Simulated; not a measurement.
Program: an electronic-structure code.

Input:

```yaml
crystal:
  periodic: [false, false, false]
  atoms:
    - { symbol: W, position_ang: [0.028872, -0.106244, -0.175275] }
    - { symbol: Cl, position_ang: [0.098778, -0.172151, 2.243527] }
    - { symbol: F, position_ang: [1.80035, 0.355229, -0.366711] }
    - { symbol: H, position_ang: [-0.016101, 1.374234, 0.603681] }
    - { symbol: F, position_ang: [-1.784557, 0.194772, -0.268191] }
    - { symbol: O, position_ang: [0.120238, -1.901914, 0.237746] }
    - { symbol: H, position_ang: [0.158314, -2.180529, 1.175826] }
    - { symbol: F, position_ang: [-0.024294, -0.060498, -2.038304] }
magnetization:
  spin_polarized: true
  initial_magnetization: 1
basis:
  gaussian: { orbitals: def2-SVP }
hamiltonian:
  xc: pbe0
md:
  timestep: 0.25
  n_steps: 25
  ensemble: nve
  temperature: 400.0
  initial_velocities: maxwell_boltzmann
  seed: 434632
```

Launched with:

```bash
$ dft run input.yaml --threads 2 --pin off --max-ram 3072MiB --backend cpu --events-out ev --progress --plain --runs-dir out
```

**Question.** What happens when this is run?

**Answer.** The input was rejected before any iteration.

```
Error: a molecule whose nuclei and cores have a total charge of 68 cannot have a net charge of 0 together with 1 unpaired electrons
```

Cost: a run of the PBE0/def2-SVP dynamics calculation behind this (8 atoms in its input) lasted 0.04 s of wall time on 2 threads of Intel Xeon Platinum 8259CL (Skylake/Cascade Lake), with a peak memory of 0.05 GiB. The host was shared, so the time is rough. The program was a development build.
